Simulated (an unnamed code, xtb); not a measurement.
GFN2-xTB against r2SCAN for [Be(Me)2]+, multiplicity 2. Each level is taken at its own relaxed geometries (xtb for GFN2-xTB; the unnamed code for the rest; where no basis is named, def2-TZVP; DFT functionals carry a dispersion term only where D3 is named).

The structure compared is the lowest at r2SCAN among those that both levels reach and that pass the checks made (modes over 15 cm⁻¹, clear bonding, no singlet with degenerate open orbitals and, where defined, T1 under 0.022 for singlets or 0.03 for open shells and <S²> within 0.1 of the pure value). Its geometry at r2SCAN:

```xyz
9

Be     0.0002    -0.0010     0.0001
C      1.3150     0.1829    -1.1682
H      1.9264    -0.7052    -0.9930
H      1.7766     1.1279    -0.8732
H      0.7920     0.2028    -2.1269
C     -1.3149    -0.1828     1.1682
H     -1.7763    -1.1285     0.8749
H     -1.9266     0.7047     0.9911
H     -0.7925    -0.2007     2.1273
```
Charge +1, spin multiplicity 2.

At GFN2-xTB another end (bonds 1 Be–C, 1 Be–H, 1 C–C, 5 C–H; Cs) lies 25.5 kcal/mol lower (xTB's electronic state there is unchecked); it is left out because the other level gives no like end that passes the checks.

```json
[
 {"quantity": "mean C–Be bond (Å)", "GFN2-xTB": "1.728", "r2SCAN": "1.768", "GFN2-xTB − r2SCAN": "-0.040"},
 {"quantity": "mean C–H bond (Å)", "GFN2-xTB": "1.092", "r2SCAN": "1.092", "GFN2-xTB − r2SCAN": "0.000"},
 {"quantity": "highest mode (cm⁻¹)", "GFN2-xTB": "2964", "r2SCAN": "3162", "GFN2-xTB − r2SCAN": "-198"},
 {"quantity": "harmonic zero-point energy (kcal/mol)", "GFN2-xTB": "41.08", "r2SCAN": "41.82", "GFN2-xTB − r2SCAN": "-0.74"}
]
```

The ab initio and DFT runs are unrestricted. Only some starts were tried; other isomers or loose complexes may lie lower. Modes are matched by rank, not by symmetry. 

r2SCAN is itself an approximate functional, so these are differences between two approximations. Differences are taken before rounding.
Like structures have the same bonds, angles within 12° and torsions within 30°; open shells and d-metal species must also agree within 0.045 Å and 12 % in the top mode, and such a diatomic may not be both longer by over 0.015 Å and stiffer by over 3 % at one level, to screen out the grossest mismatches of electronic state.
GFN2-xTB: This xTB method has no spin polarisation; the multiplicity only sets the occupations.
Bonds are judged by distance (1.2 times the sum of covalent radii, 1.32 for bridging hydrogen, 1.5 where pieces are held stiffly; atoms across a flat four-ring of two O, N, S or halogen bridges, and doubly bridged s-block atoms, are not joined).
